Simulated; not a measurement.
Consider the ligand exchange at the Al–C bond: `[CH3][AlH][C]1(O)BC1` + `[SiH3]N[SiH3]` → `[CH3][AlH][N]([SiH3])[SiH3]` + `OC1BC1`.

Computed with an electronic-structure code on PBE0-D4/def2-TZVP structures; ΔE is electronic, products minus reactants. CBS: MP2 limit from def2 TZ/QZ plus the TZ coupled-cluster correction, frozen cores. This one scheme is used for every species. Functionals use def2-TZVPP. B3LYP here is the variant with VWN-RPA as its local correlation; programs differ in this. Each species was taken in one conformer, which may not be the lowest.

(1) Is it downhill or uphill in electronic energy at CCSD(T)/CBS, and by how much? (An estimate is asked.)

(2) What do these levels give: PBE-D4, r2SCAN-D4, B3LYP-D4, PBE, r2SCAN, B3LYP, HF/def2-TZVPP, MP2/def2-TZVPP, CCSD(T)/def2-TZVPP, SCS-MP2/def2-QZVPP, MP2/CBS(def2), CCSD/CBS(def2)? (Estimate.)

Largest T1 diagnostic among the species: 0.014.

## Answers

(1) The calculation gave: Downhill: ΔE = -0.97 eV.

(2) The program gave: PBE-D4 -0.79, r2SCAN-D4 -0.90, B3LYP-D4 -1.00, PBE -0.77, r2SCAN -0.89, B3LYP -0.96, HF/def2-TZVPP -1.26, MP2/def2-TZVPP -0.99, CCSD(T)/def2-TZVPP -0.99, SCS-MP2/def2-QZVPP -1.04, MP2/CBS(def2) -0.98, CCSD/CBS(def2) -1.04 eV.

From PBE to PBE0 (25 % exact exchange), in def2-TZVPP and without D4, ΔE moves by −0.11 eV. In def2-TZVPP, CCSD(T) changes the Hartree–Fock value by +0.27 eV (the triples alone add +0.06 eV) and MP2 changes it by +0.27 eV.

Wall times of runs on species here (9 to 15 atoms): PBE-D4/def2-TZVPP single point (4 runs), 2.4 to 3.6 s each on 2 to 4 threads, plus one NVIDIA H100 GPU for one of the runs; PBE0-D4/def2-TZVP vibrational analysis (2 runs), 1.7 to 2.8 min each on 2 threads. They ran on various AMD EPYC, Arm Neoverse and Intel Xeon processors (where recorded). Some hosts and some GPUs were shared, so the times are rough. The program was a development build.
